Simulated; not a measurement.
Results of a calculation; reference values are marked as such.
All-electron atom: Rb4+ in [Ar] 3d10 4s2 4p3. Code: a radial shooting solver on a logarithmic mesh with Libxc functionals. Model: Dirac Kohn-Sham, AM05, spin-unpolarised, spherical densities, finite nucleus; open shells fill j = l - 1/2 first; Fermi nuclear charge, rms radius 4.2036 fm.

Normalised radial functions P(r) = r R(r) (large component), r in bohr:

```
   r/bohr * 4s1/2, o 4p3/2, + 4d5/2 (the largest magnitude, 0.982, reaches the edge; | marks zero, & curves that meet)
 0.002031                             &*
 0.002666                             & *
   0.0035                             & *
 0.004557                             &  *
 0.005981                             &  *
 0.007851                             &   *
  0.01022                             +o  *
  0.01342                             +o   *
  0.01761                             +o   *
  0.02293                             + o  *
   0.0301                             +  o*
  0.03951                             +  *o
  0.05145                             *+    o
  0.06753                         *   |+     o
  0.08864                      *      | +     o
   0.1154                    *        |  +   o
   0.1515                      *      |   o+
   0.1989                           *o|      +
    0.259                     o       |      * +
   0.3399                 o           |         +  *
   0.4426                 o           |       +    *
   0.5809                         o   |  *+
   0.7625                 *        +  |       o
   0.9929     *           +           |                   o
    1.303  *       +                  |                        o
    1.711        +*                   |                     o
    2.228          +        *         |             o
    2.924                 +        *  |     o
    3.838                        +   *|o
    4.997                           + &
    6.559                             &
```

4s1/2: eigenvalue -78.359 eV, 3 radial nodes at r = 0.0515, 0.209, 0.616 bohr, <r> = 1.36 bohr, 90 % of the charge inside 1.97 bohr. 4p3/2: eigenvalue -60.056 eV, 2 radial nodes at r = 0.189, 0.640 bohr, <r> = 1.52 bohr, 90 % of the charge inside 2.23 bohr. 4d5/2 (empty): eigenvalue -35.055 eV, 1 radial node at r = 0.676 bohr, <r> = 1.98 bohr, 90 % of the charge inside 2.97 bohr.

Cost: the run behind this needed 0.1 s (wall time) on one thread (processor not recorded).
